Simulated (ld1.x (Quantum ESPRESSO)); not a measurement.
# PW91 PAW dataset for Eu, scalar-relativistic all-electron reference.

```
Element                 : europium (Eu)
Generator               : ld1.x (Quantum ESPRESSO) 7.5
Type                    : PAW
Functional              : PW91
Relativity              : scalar-relativistic
Frozen core             : [Kr] 4d10
Valence charge          : 17
Reference configuration : 4f7 5s2 5p6 5d0 6s0.5 6p0 (charge +1.5)
Partial waves           : 5s (bound): rcut 1.80, rcutus 2.35 bohr; 6s (bound): rcut 1.80, rcutus 2.35 bohr; 5p (bound): rcut 2.65, rcutus 3.05 bohr; 6p (bound, empty): rcut 2.65, rcutus 3.05 bohr; 5d (bound, empty): rcut 2.10, rcutus 2.60 bohr; 5d channel at -0.25 Ry: rcut 2.10, rcutus 2.60 bohr; 4f (bound): rcut 0.95, rcutus 1.25 bohr; 4f channel at 3.5 Ry: rcut 0.95, rcutus 1.25 bohr
Local potential         : all-electron potential smoothed inside 2.15 bohr (lloc = -1)
Core correction         : Bessel-smoothed model core inside 0.80 bohr
Augmentation charge     : BESSEL, radius 0.85 bohr
```

All-electron outer shells of the reference configuration (PW91, scalar-relativistic, ld1.x):

```
shell  level (eV)  outermost node (bohr)  outermost maximum (bohr)
   4p     -268.01                   0.30                      0.55
   4d     -144.55                   0.27                      0.57
   5s      -54.52                   0.67                      1.23
   5p      -33.58                   0.72                      1.41
   4f      -12.48                      –                      0.60
   6s      -11.20                   1.65                      3.26
   5d      -10.31                   0.82                      2.03
   6p       -7.66                   1.97                      4.13
```

Question: Does the generator finish with these settings?

Answer: Yes, a potential is produced and its reference levels are reproduced.

Question: Is the overlap operator S = 1 + Σ q|β⟩⟨β| positive definite (Bessel basis up to 400 Ry)?

Answer: No: its lowest eigenvalue is -0.437, in the p channel, so the generalised eigenproblem breaks down once the basis is large enough.

Test run stopped at test 1 of 7 (negative rho).

The ghost test of this file was not conclusive. Its overlap operator is not positive definite in a basis up to 400 Ry (lowest eigenvalue p -0.44), so the file is unfit for use: the generalised eigenproblem breaks down once the basis is large enough, and its test numbers describe a broken file.

Cost: the run behind this needed 1.7 s (wall time) on one thread (processor not recorded).
